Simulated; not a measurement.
Consider the formal exchange of groups at a B–F bond: `FB(Cl)O[SiH3]` + `FCC(F)OC(F)F` → `FCB(Cl)O[SiH3]` + `FC(F)OC(F)F`.

Gas-phase electronic energies from the program, PBE0-D4/def2-TZVP geometries. CCSD(T)/CBS adds triple-zeta CCSD(T) − MP2 to the extrapolated MP2 energy (def2 sets, frozen cores). This one scheme is used for every species. DFT in def2-TZVPP. One conformer a species, not always the lowest.

Problem. Is it downhill or uphill in electronic energy at CCSD(T)/CBS, and by how much? (Best estimate.)

Solution. The calculation gave: Uphill: ΔE = +161.2 kJ/mol.

Problem. What do these levels give: PBE0-D4, ωB97X-V, PBE, r2SCAN, CCSD(T)/def2-TZVPP, HF/CBS(def2)? (Estimate.)

Solution. Computed: PBE0-D4 149.4, ωB97X-V 154.0, PBE 145.8, r2SCAN 153.1, CCSD(T)/def2-TZVPP 159.6, HF/CBS(def2) 167.7 kJ/mol.

Largest T1 diagnostic among the species: 0.012.

In def2-TZVPP, CCSD(T) changes the Hartree–Fock value by −7.4 kJ/mol (the triples alone add −2.3 kJ/mol) and MP2 changes it by −4.3 kJ/mol. From PBE to PBE0 (25 % exact exchange), in def2-TZVPP and without D4, ΔE moves by +5.1 kJ/mol.

Wall-clock times of runs on species here: PBE0-D4/def2-TZVP vibrational analysis (2 runs), 2.3 to 3.7 min each. They ran on 2 to 4 threads of Arm Neoverse V1 (where recorded). Some shared hosts; development build.
